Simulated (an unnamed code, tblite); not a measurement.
Species of one formula, C$_{4}$H$_{20}$N$_{4}$NiO$_{2}$²⁺ (triplet), each relaxed with r2SCAN-D4/def2-SVP in the unnamed code.

The xTB rows come from tblite. Correlated methods freeze 15 core orbitals; core or outer-core shells of Ni are correlated, in sets that lack core-valence functions. Single mean-field runs in def2-TZVP are fitted with def2-universal-jkfit.

Run but left out: HF/STO-3G (A: ⟨S²⟩ 3.00, where a pure state has 2.00).

Other spin states weren't relaxed.

A:

```xyz
31

C     0.9639    0.5189   -2.5167
C     0.1484    1.7411   -2.1464
C     1.1778   -1.0312    2.2825
C     0.5529    0.2931    2.6722
N     1.3293   -0.2067   -1.2721
N    -1.0334    1.3029   -1.3619
N     0.2995   -1.6954    1.2868
N     0.3491    1.1050    1.4440
Ni   -0.3834   -0.2051   -0.0393
O    -1.2815   -1.6710   -1.3380
O    -2.2847   -0.2386    0.9733
H    -2.2031   -1.6806   -1.6404
H    -0.9039   -2.5015   -1.6663
H    -2.8428   -1.0190    1.1162
H    -2.8159    0.5080    1.2902
H     2.1333    0.2607   -0.8402
H     1.6833   -1.1368   -1.5153
H     1.8501    0.8038   -3.1065
H     0.3610   -0.1638   -3.1371
H     0.7433    2.4244   -1.5163
H    -0.1368    2.3060   -3.0491
H    -1.7281    0.9151   -2.0087
H    -1.4935    2.1219   -0.9540
H    -0.5000   -2.1059    1.7803
H     0.7901   -2.4983    0.8827
H     1.3463   -1.6582    3.1735
H     2.1639   -0.8687    1.8148
H    -0.4355    0.1245    3.1294
H     1.1754    0.8155    3.4166
H     1.2393    1.5435    1.1855
H    -0.2644    1.8964    1.6605
```

B:

```tsv
atom	x (Å)	y (Å)	z (Å)
C1	0.746	2.632	-1.050
C2	0.466	1.786	-2.277
C3	-0.108	-2.634	1.281
C4	-1.103	-1.785	2.046
N5	-0.055	2.106	0.083
N6	0.730	0.364	-1.945
N7	0.005	-2.107	-0.102
N8	-0.680	-0.364	1.962
Ni9	0.000	0.000	0.000
O10	-2.032	0.006	-0.734
O11	2.031	-0.004	0.735
H12	-2.330	-0.105	-1.651
H13	-2.848	0.124	-0.222
H14	2.680	-0.723	0.675
H15	2.495	0.710	1.199
H16	-1.033	2.388	-0.047
H17	0.232	2.568	0.952
H18	0.533	3.693	-1.255
H19	1.812	2.563	-0.777
H20	-0.593	1.880	-2.568
H21	1.069	2.134	-3.132
H22	1.744	0.216	-1.918
H23	0.402	-0.234	-2.709
H24	-0.830	-2.384	-0.628
H25	0.780	-2.570	-0.585
H26	-0.409	-3.694	1.300
H27	0.887	-2.572	1.754
H28	-2.104	-1.872	1.592
H29	-1.190	-2.134	3.088
H30	0.118	-0.223	2.590
H31	-1.417	0.237	2.343
```

Problem. Estimate their order by electronic energy at ωB97M-V/def2-TZVP, counted from the lowest.

Solution. B (0.00) < A (0.03), in eV.

Problem. Do the other levels pick the same lowest one?

Solution. Not GFN1-xTB. Energies above each level's lowest (eV):

```
              level     A     B
           GFN1-xTB  0.00  0.01
           GFN2-xTB  0.02  0.00
       HF/def2-TZVP  0.04  0.00
    PBE-D4/def2-SVP  0.02  0.00
   PBE-D4/def2-TZVP  0.00  0.00
r2SCAN-D4/def2-TZVP  0.01  0.00
   PBE0-D4/def2-SVP  0.04  0.00
  PBE0-D4/def2-TZVP  0.03  0.00
  ωB97M-V/def2-TZVP  0.03  0.00
  RPA@PBE/def2-TZVP  0.02  0.00
      MP2/def2-TZVP  0.03  0.00
```
Point groups (tolerance 0.1 Å): A C2, B D2. A and B have the same bonds, so they are conformers or stereoisomers.

Cost: timed runs behind this (inputs of 31 atoms), on AMD EPYC 7R13. For example: PBE-D4/def2-SVP single point in the unnamed code (2 runs), 2.8 to 3.1 s each on one NVIDIA H100 GPU, with 2 threads; MP2/def2-TZVP single point in the unnamed code (2 runs), 3.7 to 4.8 s each on one NVIDIA H100 GPU, with 2 threads; PBE-D4/def2-TZVP single point in the unnamed code (2 runs), 3.7 to 5.5 s each on one NVIDIA H100 GPU, with 2 threads; PBE0-D4/def2-TZVP single point in the unnamed code (2 runs), 3.4 to 6.5 s each on one NVIDIA H100 GPU, with 2 threads; wB97M-V/def2-TZVP single point in the unnamed code (2 runs), 6.5 to 7.5 s each on one NVIDIA H100 GPU, with 2 threads. The hosts and some GPUs were shared, and the unnamed code was a development build.
